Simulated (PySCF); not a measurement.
Two-component Hartree-Fock for Am⁷⁵⁺ (americium, charge +75)

Start: [Ar] 3d2; 3d3/2 filled at m_j = +1/2, +3/2. Calculated with PySCF 2.14 in an uncontracted even-tempered set (15 s from 29 bohr⁻², ratio 2.8; 13 p from 38 bohr⁻², ratio 2.8; 8 d from 38 bohr⁻², ratio 2.8; 3 f from 120 bohr⁻², ratio 3): generalised Hartree-Fock with the X2C-1e Hamiltonian and a Gaussian nucleus; one run each with spin-orbit coupling (SO) switched off, then screened by Boettger's factors.

```csv
spinor shell,electrons,"ε, spin-free (eV)","ε, screened SO (eV)",weight of nominal j (screened SO),"rms radius, screened SO (bohr)"
1s1/2,2,-132170.2,-132069.4,1.000,0.0145
2s1/2,2,-30180.1,-30145.0,1.000,0.0585
2p1/2,2,-25968.4,-29351.3,1.000,0.0488
3s1/2,2,-11673.3,-11662.2,1.000,0.145
3p1/2,2,-10455.6,-11350.8,1.000,0.136
3p3/2,4,-10455.6,-10131.1,1.000,0.154
3d3/2,2,-9639.2,-9778.2,1.000,0.130
```

(1) Where does 2p3/2 lie, and what is the 2p spin-orbit splitting (screened SO)?

```
   quantity     spin-free   screened SO
E (hartree)  -23653.71409  -23765.69741
        M_J             2             2
       ⟨J²⟩         8.000         6.002
       ⟨L²⟩        12.000        10.127
       ⟨S²⟩         2.000         1.643
```

Each row is a mean over spinors that exchange with the open shell spreads.

Breit and QED terms are absent; they matter most for the inner s and p1/2 levels.

Densities and radii are taken from the X2C orbitals without a picture-change correction, which distorts them close to the nucleus.

Without spin-orbit coupling the j labels of p, d and f shells carry no meaning; the spin-free column gives the mean over the occupied spinors of each nl shell, and its ⟨J²⟩ belongs to a mixture of degenerate components.

Answers

(1) At -24783.7 eV, 4567.6 eV above 2p1/2.

Timing: of two timed runs behind this, the shorter needed 3.4 s of wall time and the longer 7.8 s, on one thread of Intel Xeon 6975P-C. The hosts were shared with other jobs, which can slow a run. Work shared with other runs, such as the integrals, isn't counted.
